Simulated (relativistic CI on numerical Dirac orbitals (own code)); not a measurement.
**Cf³⁺: what numerical and physical settings do to a radial Dirac CI calculation**

Reference input:

```
atom Cf  Z=98  charge=3  electrons=95
nucleus A=251  rms_radius_fm=5.8435
hamiltonian dirac-coulomb  breit=on  qed=on  c_scale=1
orbitals kli  potential=per-configuration
slater_scale 1
correlation none
mixing on
grid step=0.0125 r_max=64.9
scf mixing=0.4 start=green max_iterations=150 tolerance=2e-08 node_fill=0.05
configurations
  [Rn] 5f9
end
```

Computed lowest total energy -32976.83704 Ha, first excitation 7547.1 cm⁻¹, 13 SCF steps. Runs with settings changed; * marks those that are bad on purpose:

```tsv
Changed	Outcome	Lowest level	ΔE (Ha)	First excitation (cm⁻¹)	SCF steps	Message
nuclear radius 6.4278 fm	converged	5f9 6H°_15/2	4.57	7548.0	13	
nuclear radius 5.2591 fm	converged	5f9 6H°_15/2	-4.41	7546.2	13	
SCF tolerance 1e-06	converged	5f9 6H°_15/2	1.49e-07	7547.1	11	
Breit term off, nuclear radius 7.5965 fm, node fill of the KLI weights 0.01	converged	5f9 6H°_15/2	-33.3	7759.1	13	
charge 5 *	refused				0	configuration [Rn] 5f9 has 95 electrons, the ion has 93
iteration limit 2 *	not converged				2	SCF of 1s2 2s2 2p6 3s2 3p6 3d10 4s2 4p6 4d10 4f14 5s2 5p6 5d10 5f9 6s2 6p6 did not converge
```

With so few configurations and no correlation, terms lie too far apart (by 10 to 50 % near neutrality), their order can be wrong, and levels of other configurations are missing.
